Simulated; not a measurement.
Reactions of C$_{2}$H$_{9}$NO$_{3}$Si, SMILES `CN(C)[Si](O)(O)O`.

Gas-phase electronic energies from the program, PBE0-D4/def2-TZVP geometries. CBS: MP2 limit from def2 TZ/QZ plus the TZ coupled-cluster correction, frozen cores. This one scheme is used for every species. def2 core potentials past Kr. For Sb, Se, Te outer-core shells are correlated without core-valence functions, which leaves a few kJ/mol of doubt a bond. Scalar relativity is left out up to krypton. Each species was taken in one conformer, which may not be the lowest.

Q: Order these by ΔE at CCSD(T)/CBS, lowest first. (An estimate is asked.)
A. `CN(C)[Si](O)(O)O` + `C=CS` → `C=CS[Si](O)(O)O` + dimethylamine
B. `CN(C)[Si](O)(O)O` + `[SbH2][TeH]` → `O[Si](O)(O)[TeH]` + `C[N](C)[SbH2]`
C. `CN(C)[Si](O)(O)O` + `OB(F)CF` → `O[Si](O)(O)CF` + `CN(C)B(O)F`
D. `CN(C)[Si](O)(O)O` + `O=CC[SiH2]O` → `O[SiH2]C[Si](O)(O)O` + `CN(C)C=O`
E. `CN(C)[Si](O)(O)O` + `C[O][Al]([F])[Cl]` → `O[Si](O)(O)[O][Al]([F])[Cl]` + `CN(C)C`
F. `CN(C)[Si](O)(O)O` + `FB[SeH]` → `O[Si](O)(O)[SeH]` + `CN(C)BF`

A: E (-120.1 kJ/mol), F (-73.4 kJ/mol), D (-30.7 kJ/mol), C (-15.3 kJ/mol), A (+5.3 kJ/mol), B (+121.3 kJ/mol).

Largest T1 diagnostic: 0.014, for `CN(C)C=O`.

Wall-clock times of runs on species here: PBE0-D4/def2-TZVP vibrational analysis (14 runs), 20 s to 3.2 min each. They ran on 2 to 4 threads of various AMD EPYC, Arm Neoverse and Intel Xeon processors (where recorded), plus one NVIDIA H100 GPU for 3 of the runs. Some shared hosts and GPUs; development build.
